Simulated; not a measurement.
Computed with an electronic-structure code on PBE0-D4/def2-TZVP structures; ΔE is electronic, products minus reactants. CBS: MP2 limit from def2 TZ/QZ plus the TZ coupled-cluster correction, frozen cores. DFT in def2-TZVPP. For Ge outer-core shells are correlated without core-valence functions, which leaves a few kJ/mol of doubt a bond. Scalar relativity is left out up to krypton. One conformer a species, not always the lowest.

Reaction (formal exchange of groups at a Ge–O bond): `C#C[O][GeH2][SiH3]` + `CNC=N` → `C[NH][GeH2][SiH3]` + `C#COC=N`

| level | ΔE (kJ/mol) | difference from CCSD(T)/CBS |
| --- | --- | --- |
| PBE-D4 | 77.9 | 5.2 |
| B2PLYP | 78.4 | 5.7 |
| PBE | 77.1 | 4.4 |
| PBE0 | 79.7 | 7.0 |
| HF/def2-TZVPP | 82.2 | 9.5 |
| MP2/def2-TZVPP | 75.6 | 2.9 |
| CCSD/def2-TZVPP | 71.5 | -1.2 |
| CCSD(T)/def2-TZVPP | 70.4 | -2.3 |
| HF/def2-QZVPP | 83.5 | 10.8 |
| HF/CBS(def2) | 83.7 | 11.0 |
| CCSD(T)/CBS | 72.7 | 0 |

Largest T1 diagnostic among the species: 0.015.

In def2-TZVPP, CCSD(T) changes the Hartree–Fock value by −11.9 kJ/mol (the triples alone add −1.1 kJ/mol) and MP2 changes it by −6.6 kJ/mol.

CCSD(T)/CBS has its own doubt, a few kJ/mol and more with outer-core shells, so smaller differences from it don't rank the levels.

Wall-clock times of runs on species here (8 to 13 atoms): PBE-D4/def2-TZVPP single point (4 runs), 1.1 to 3.2 s each; PBE0-D4/def2-TZVP vibrational analysis (3 runs), 1.7 to 4 min each. They ran on 2 to 4 threads of various AMD EPYC and Arm Neoverse processors (where recorded). Some hosts were shared, and the program was a development build.
